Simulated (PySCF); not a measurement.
Species: C7H11S (doublet state).
Cartesian coordinates in Å at the GFN2-xTB level; atoms count from 1:
```
atom  x, y, z in Å
C1     3.004   -0.409   -0.382
S2     2.148    0.804   -1.216
C3     0.892    1.268    0.033
C4    -0.305    0.364   -0.005
C5    -1.564    0.478    0.880
C6    -1.811   -0.726   -0.042
C7    -1.255    0.128   -1.193
C8    -0.364   -1.156    0.244
H9     2.497   -0.972    0.376
H10    3.823   -0.847   -0.915
H11    0.598    2.290   -0.207
H12    1.379    1.246    1.009
H13   -1.438    0.271    1.941
H14   -2.191    1.355    0.727
H15   -2.689   -1.361   -0.063
H16   -1.858    0.975   -1.515
H17   -0.843   -0.404   -2.048
H18    0.112   -1.794   -0.498
H19   -0.144   -1.498    1.254
```

The hyperfine couplings belong to this conformer and change with its torsions.

The species is `[CH2]SCC12CC(C1)C2` [radical].

Method: UKS B3LYP, pcH-1 on C H S, non-relativistic, mean-field spin-orbit, GIAO (PySCF). Geometry: GFN2-xTB, one conformer, isolated molecule. A GFN2-xTB geometry isn't a minimum of the functional, and hyperfine couplings can be far from their values at a DFT geometry. Stability of the SCF solution: not tested.

Principal values of hyperfine tensors in MHz (contact, dipolar and spin–orbit terms together), for some of the nuclei:

| atom | isotope | A1 | A2 | A3 |
| --- | --- | --- | --- | --- |
| C1 | 13C | 57.26 | 58.15 | 259.03 |
| H10 | 1H | -79.28 | -49.31 | -13.82 |
| H9 | 1H | -62.44 | -31.99 | 2.39 |
| C4 | 13C | 8.89 | 9.27 | 10.97 |
| S2 | 33S | -20.86 | -15.89 | 58.95 |
| H12 | 1H | 2.31 | 3.69 | 12.17 |
| H11 | 1H | 1.83 | 2.21 | 8.22 |
| C3 | 13C | 1.90 | 2.30 | 4.86 |

Problem. Give the isotropic coupling of each nucleus in MHz and in mT (g = 2.0051), and the anisotropic part.

Solution. a_iso is a third of the trace, T = A − a_iso, and a(mT) = a(MHz)/(g × 13.996). The tensors hold a spin–orbit part: the run splits a_iso into a_FC + a_SO, and T includes its anisotropic share.

```csv
atom,a_iso (MHz),a_FC,a_SO,a_iso (mT),T1,T2,T3
C1,124.82,124.48,0.34,4.448,-67.56,-66.66,134.22
H10,-47.47,-47.59,0.11,-1.692,-31.81,-1.84,33.65
H9,-30.68,-30.78,0.11,-1.093,-31.76,-1.31,33.07
C4,9.71,9.71,0.00,0.346,-0.82,-0.44,1.26
S2,7.40,7.84,-0.44,0.264,-28.26,-23.29,51.55
H12,6.06,6.04,0.01,0.216,-3.75,-2.36,6.11
H11,4.09,4.08,0.00,0.146,-2.26,-1.88,4.14
C3,3.02,3.01,0.01,0.108,-1.12,-0.72,1.84
```

Problem. What spin density at the nucleus of C1 lies behind its contact coupling (g_N = 1.40482)?

Solution. a_FC = (2μ0/3) gₑ μB g_N μN ρ(0)/(2S·h) = 800.24 MHz × g_N × ρ(0)/(2S), with ρ in bohr⁻³. With a_FC = 124.48 MHz and 2S = 1, ρ(0) = 0.1107 bohr⁻³.

Problem. C7 (13C, g_N = 1.40482) isn't in the table. Its spin density at the nucleus is 0.002287 bohr⁻³. What is its contact coupling?

Solution. By the same relation, a_FC = 2.57 MHz. Its full tensor has the principal values 2.22, 2.30, 3.19 MHz.

Problem. Which nucleus of the table has the largest anisotropic coupling, and what is its form?

Solution. C1: -67.6, -66.7, 134.2 MHz (the dipolar term alone has -67.7, -66.9, 134.6), axial, in the ratio −1:−1:+2, the form that spin in one p orbital centred on that nucleus gives.

Problem. In a single crystal, with the field along each principal axis of the tensor of H9 in turn, what first-order splitting does this nucleus give (isotropic g, quadrupole terms neglected)?

Solution. 2 lines (I = 1/2), spaced by |A_i|/(g × 13.996): 2.22, 1.14, 0.09 mT along the axes of A1, A2 and A3.

The PySCF run behind this (19 atoms in its input) took 2.3 min on one thread of Arm Neoverse V2, with a peak memory of 0.99 GiB. The host was shared with other jobs.
